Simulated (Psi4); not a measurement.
ClO, charge +1, triplet, at a GFN2-xTB geometry (a state made from the parent by changing its charge; the spin is typed, not shown lowest); CISD/def2-SVP run with Psi4.

Input for Psi4:
```
memory 2 GB

molecule mol {
1 3
  Cl   -0.000000   -0.000000   -0.463141
  O     0.000000    0.000000    0.984174
}

set basis def2-svp
set reference uhf

energy('cisd')
print_variables()
```

Task: Predict the main parts of the log of this Psi4 run.

Result: 
```
Traceback (most recent call last):
  File "psi4", line 375, in <module>
  File "<string>", line 23, in <module>
  File "site-packages/psi4/driver/driver.py", line 461, in energy
  File "site-packages/psi4/driver/task_planner.py", line 255, in task_planner
  File "site-packages/psi4/driver/driver_util.py", line 222, in negotiate_derivative_type
  File "site-packages/psi4/driver/driver_util.py", line 355, in highest_analytic_derivative_available

psi4.driver.p4util.exceptions.MissingMethodError: Method=cisd is not available for any derivative level under conditions CI_TYPE=CONV, REFERENCE=UHF, FREEZE_CORE=FALSE, QC_MODULE=(auto). See https://psicode.org/psi4manual/master/introduction.html#ss-cisd. Or did you mean? ccd ccsd cisdt cisdtq qcisd lccsd ci2 ci3 ci4 ci5 ci6 ci7 ci8 ci9 ci10 ci11 ci12 ci13 ci14 ci15 ci16 ci17 ci18 ci19 ci20 ci21 ci22 ci23 ci24 ci25 ci26 ci27 ci28 ci29 ci30 ci31 ci32 ci33 ci34 ci35 ci36 ci37 ci38 ci39 ci40 ci41 ci42 ci43 ci44 ci45 ci46 ci47 ci48 ci49 ci50 ci51 ci52 ci53 ci54 ci55 ci56 ci57 ci58 ci59 ci60 ci61 ci62 ci63 ci64 ci65 ci66 ci67 ci68 ci69 ci70 ci71 ci72 ci73 ci74 ci75 ci76 ci77 ci78 ci79 ci80 ci81 ci82 ci83 ci84 ci85 ci86 ci87 ci88 ci89 ci90 ci91 ci92 ci93 ci94 ci95 ci96 ci97 ci98

Printing out the relevant lines from the Psithon --> Python processed input file:
      O     0.000000    0.000000    0.984174
    ""","mol")
    core.IO.set_default_namespace("mol")
    core.set_global_option("BASIS", "def2-svp")
    core.set_global_option("REFERENCE", "uhf")
--> energy('cisd')
    print_variables()

!----------------------------------------------------------------------------------!
!                                                                                  !
!  Method=cisd is not available for any derivative level under conditions          !
!     CI_TYPE=CONV, REFERENCE=UHF, FREEZE_CORE=FALSE, QC_MODULE=(auto). See        !
!     https://psicode.org/psi4manual/master/introduction.html#ss-cisd. Or did you  !
!     mean? ccd ccsd cisdt cisdtq qcisd lccsd ci2 ci3 ci4 ci5 ci6 ci7 ci8 ci9 ci10 !
!     ci11 ci12 ci13 ci14 ci15 ci16 ci17 ci18 ci19 ci20 ci21 ci22 ci23 ci24 ci25   !
!     ci26 ci27 ci28 ci29 ci30 ci31 ci32 ci33 ci34 ci35 ci36 ci37 ci38 ci39 ci40   !
!     ci41 ci42 ci43 ci44 ci45 ci46 ci47 ci48 ci49 ci50 ci51 ci52 ci53 ci54 ci55   !
!     ci56 ci57 ci58 ci59 ci60 ci61 ci62 ci63 ci64 ci65 ci66 ci67 ci68 ci69 ci70   !
!     ci71 ci72 ci73 ci74 ci75 ci76 ci77 ci78 ci79 ci80 ci81 ci82 ci83 ci84 ci85   !
!     ci86 ci87 ci88 ci89 ci90 ci91 ci92 ci93 ci94 ci95 ci96 ci97 ci98             !
!                                                                                  !
!----------------------------------------------------------------------------------!
```

The program refused the input.
